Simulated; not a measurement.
Q: The mean radii <r> (bohr) of the occupied orbitals of an atom or ion are listed with their occupations. Method: Dirac Kohn-Sham, PBE, spin-unpolarised, spherical densities, finite nucleus; Fermi nuclear charge, rms radius of each element as measured or else 0.836 A^(1/3) + 0.57 fm; computed with a radial shooting solver on a logarithmic mesh with Libxc functionals.

orbital  occ.      <r>
1s1/2       2  0.01052
2s1/2       2  0.04319
2p1/2       2  0.03386
2p3/2       4  0.04655
3s1/2       2   0.1139
3p1/2       2   0.1056
3p3/2       4   0.1282
3d3/2       4   0.1095
3d5/2       6   0.1158
4s1/2       2   0.2446
4p1/2       2   0.2404
4p3/2       4   0.2822
4d3/2       4   0.2741
4d5/2       6   0.2855
4f5/2       6   0.2654
4f7/2       8   0.2708
5s1/2       2   0.4881
5p1/2       2   0.4980
5p3/2       4   0.5821
5d3/2       4   0.6219
5d5/2       6   0.6482
6s1/2       2    1.013
6p1/2       2    1.083
5f5/2       6   0.7803
5f7/2       8   0.7983
6p3/2       4    1.279

Name the element and its charge. Open shells, if any, are shared by 2j + 1.

A: Z = 108, hassium, charge +8: Hs8+ in [Rn] 5f14. The 1s radius gives Z: for a bare nucleus <r> = (2 gamma + 1)/(2Z) with gamma = sqrt(1 - (Z/c)^2), 0.01033 bohr for Z = 108, and screening makes it slightly larger (0.01052 here). The occupations add up to 100, and the charge is Z minus that.

The run behind this took 0.14 s of wall time on one thread (processor not recorded).
